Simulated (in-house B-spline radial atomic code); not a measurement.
Whole-atom quantities along the 42-electron series, configuration [Kr] 4d6. Breit and QED terms are first order and not part of the total energy; the density at the nucleus is averaged over the nuclear charge. Computed with an all-electron radial atomic-structure program (B-spline basis): Dirac-Hartree-Fock, average of the configuration, finite nuclei.

For ions that NIST doesn't list, the configuration is carried over from the isoelectronic series.

```csv
ion,Z,E/Z² (Eh),Σ<r²> (bohr²),n(0)/Z³ (bohr⁻³),Lamb diamagnetic shielding (ppm),repulsion over attraction,Breit energy (eV),vacuum polarisation (eV),Dirac less non-relativistic energy (Eh)
Np51+,93,-3.12,1.9117,7.355,12543.8,0.078273,1009.48,-231.8,-2508.79
Pu52+,94,?,?,?,?,?,?,?,?
Am53+,95,?,?,?,?,?,?,?,?
Cm54+,96,-3.1642,1.7458,8.5112,13236.3,0.075174,1131.12,-280.01,-2922.23
Bk55+,97,-3.1793,1.6949,8.969,13476.9,0.07416,1174.25,-298.33,-3072.84
Cf56+,98,-3.1945,1.646,9.4276,13722.4,0.073158,1218.71,-317.78,-3230.03
Es57+,99,?,?,?,?,?,?,?,?
Fm58+,100,-3.2253,1.5538,10.451,14230.1,0.071179,1311.9,-360.78,-3566.05
Md59+,101,-3.241,1.5104,11.032,14493.1,0.070201,1360.74,-384.58,-3745.61
No60+,102,-3.257,1.4685,11.652,14762.5,0.06923,1411.13,-410.03,-3933.24
Lr61+,103,-3.2731,1.4282,12.253,15037.8,0.06827,1463.08,-436.98,-4128.81
Rf62+,104,-3.2894,1.3894,12.958,15321,0.067313,1516.76,-466.1,-4333.68
Db63+,105,-3.3061,1.352,13.713,15611.6,0.066362,1572.19,-497.29,-4547.78
Sg64+,106,-3.3229,1.3159,14.521,15910.2,0.065417,1629.43,-530.71,-4771.56
Bh65+,107,-3.3401,1.281,15.388,16217.2,0.064476,1688.56,-566.56,-5005.46
Hs66+,108,-3.3576,1.2474,16.349,16533.6,0.063539,1749.69,-605.19,-5250.24
Mt67+,109,-3.3753,1.2149,17.235,16857.2,0.062614,1812.71,-645.85,-5504.82
Ds68+,110,-3.3933,1.1835,18.231,17191.3,0.06169,1877.92,-689.73,-5771.36
Rg69+,111,-3.4118,1.1532,19.39,17537.3,0.060765,1945.46,-737.43,-6050.89
Cn70+,112,-3.4306,1.1238,20.576,17893.6,0.059846,2015.29,-788.35,-6342.68
Fl72+,114,-3.4694,1.068,23.241,18642.8,0.058015,2162.44,-902.22,-6967.34
Mc73+,115,-3.4895,1.0414,24.789,19038.3,0.057099,2240.1,-966.26,-7302.16
Lv74+,116,-3.51,1.0156,26.377,19446.7,0.056188,2320.5,-1034.74,-7651.81
Ts75+,117,-3.531,0.99064,28.146,19871.5,0.055276,2403.99,-1109.03,-8018.44
Og76+,118,-3.5526,0.96644,30.056,20312.6,0.054365,2490.65,-1189.27,-8402.42
```

Task: Fill in the row of Pu52+.

Result: E/Z² (Eh): -3.1345; Σ<r²> (bohr²): 1.8541; n(0)/Z³ (bohr⁻³): 7.6179; Lamb diamagnetic shielding (ppm): 12769; repulsion over attraction: 0.077236; Breit energy (eV): 1048.71; vacuum polarisation (eV): -246.54; Dirac less non-relativistic energy (Eh): -2639.87.

Task: Fill in the row of Am53+.

Result: E/Z² (Eh): -3.1493; Σ<r²> (bohr²): 1.7988; n(0)/Z³ (bohr⁻³): 8.0071; Lamb diamagnetic shielding (ppm): 12999.8; repulsion over attraction: 0.076202; Breit energy (eV): 1089.24; vacuum polarisation (eV): -262.59; Dirac less non-relativistic energy (Eh): -2777.61.

Task: Fill in the row of Es57+.

Result: E/Z² (Eh): -3.2098; Σ<r²> (bohr²): 1.599; n(0)/Z³ (bohr⁻³): 9.9391; Lamb diamagnetic shielding (ppm): 13973.6; repulsion over attraction: 0.072163; Breit energy (eV): 1264.6; vacuum polarisation (eV): -338.64; Dirac less non-relativistic energy (Eh): -3394.47.

Task: With what power of Z does the column «vacuum polarisation (eV)» change over this range?

Result: A fit of the logarithm of its size against log Z from Z = 93 to 118 has slope 6.85.

Run times: 50 timed runs behind this took 0.04 to 1.1 s of wall time each (median 0.25 s), on one thread (processor not recorded).
